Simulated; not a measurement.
All-electron atom: Th III in [Rn] 7s2 (not the ground configuration).

All-electron calculation, scalar-relativistic Kohn-Sham, BLYP, spin-unpolarised, spherical densities, point nucleus. Program: a radial shooting solver on a logarithmic mesh with Libxc functionals.

Energy parts (eV):
total: -719690.69
kinetic: 839965.20
electron-nucleus: -1814520.12
Hartree: 267221.58
exchange-correlation: -12357.35

Orbitals (lengths in bohr, moments of r in powers of bohr; r(90%) holds 90 % of the orbital's charge):
| orbital | occ. | eigenvalue (eV) | <r^2> | r(90%) |
|---|---|---|---|---|
| 1s | 2 | -110089.6 | 0.0002779 | 0.0260 |
| 2s | 2 | -20427.65 | 0.004166 | 0.0924 |
| 2p | 6 | -17088.62 | 0.003689 | 0.0897 |
| 3s | 2 | -5131.813 | 0.02669 | 0.224 |
| 3p | 6 | -4200.101 | 0.02843 | 0.234 |
| 3d | 10 | -3366.782 | 0.02364 | 0.220 |
| 4s | 2 | -1302.195 | 0.1240 | 0.474 |
| 4p | 6 | -997.7440 | 0.1443 | 0.515 |
| 4d | 10 | -682.8207 | 0.1581 | 0.549 |
| 4f | 14 | -345.6210 | 0.1610 | 0.576 |
| 5s | 2 | -299.4900 | 0.5427 | 0.984 |
| 5p | 6 | -206.6997 | 0.6908 | 1.12 |
| 5d | 10 | -107.0193 | 0.9789 | 1.35 |
| 6s | 2 | -61.8590 | 2.587 | 2.16 |
| 6p | 6 | -38.8232 | 3.797 | 2.63 |
| 6d | 0 | -16.8161 | 8.051 | 3.92 |
| 7s | 2 | -16.4902 | 13.34 | 4.89 |
| 7p | 0 | -11.3762 | 20.70 | 6.10 |

The highest occupied level is 7s at -16.490 eV. The configuration is held as typed, so some empty levels lie below it. The density falls to 0.001 e/bohr^3 at r = 4.81 bohr. Summed over all electrons, <r^2> = 75.09 bohr^2, which gives a Langevin (diamagnetic) susceptibility term of -59.5 x 10^-6 cm^3/mol.

Cost: the calculation behind this took 0.18 s of wall time on one thread of Arm Neoverse V2. The host was shared with other jobs, which can slow a run.
